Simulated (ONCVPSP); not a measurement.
**Logarithmic derivatives: silicon (Si), ONCV**

silicon (Si), optimised norm-conserving Vanderbilt (ONCV), made with ONCVPSP 4.0.1 (LDA (Perdew-Wang 92), scalar-relativistic). Core [Ne], reference 3s2 3p2. Waves: 3s: rc 1.55 bohr, ncon 4, nbas 8, qcut 3.8 1/bohr, 2 projectors, debl 1.2 Ha; 3p: rc 1.55 bohr, ncon 3, nbas 6, qcut 4.9 1/bohr, local; d scattering state at 0.13 Ha: rc 1.95 bohr, ncon 4, nbas 9, qcut 4.4 1/bohr, 3 projectors, debl 2.4 Ha. Local part: the p channel. Core correction: Teter function, fcfact 2.25, rcfact 1.75.

The phase is arctan(r·R′/R) of the radial function R(r), unwrapped; energies in Ha, scanned from -2 to 5 Ha. A pole is an energy at which the radial function vanishes at the test radius. The pseudo phase is shifted by a multiple of π to meet the all-electron one at the reference energy, and phase errors are pseudo minus all-electron; the curves can meet again beyond the range given. Levels narrower than the energy grid can be missing from the lists of poles.

```tsv
channel	radius (bohr)	reference energy (Ha)	poles, all-electron	poles, pseudo	unbroken range about the reference energy with phases within 0.05 rad	phase error 1 Ha above the reference energy (rad)
s	1.58	-0.40	2.99	2.90	below 4.0	-0.000
p	1.58	-0.15	3.34	2.86	below 3.0	-0.019
d	1.98	0.13	1.81	1.81	the whole range	-0.000
```

Phases in the p channel:

```csv
E (Ha),all-electron,pseudo
-1.98,1.089,1.056
-1.62,0.999,0.972
-1.26,0.869,0.848
-0.90,0.669,0.653
-0.54,0.347,0.341
-0.18,-0.116,-0.116
0.18,-0.584,-0.589
0.54,-0.915,-0.928
0.90,-1.122,-1.141
1.26,-1.254,-1.278
1.62,-1.345,-1.374
1.98,-1.412,-1.445
2.34,-1.464,-1.502
2.70,-1.507,-1.551
3.06,-1.544,-1.596
3.42,-1.578,-1.641
3.78,-1.610,-1.688
4.14,-1.643,-1.744
4.50,-1.677,-1.817
4.86,-1.715,-1.922
```

The ONCVPSP run behind this took 2.4 s (wall time) on one thread (processor not recorded).
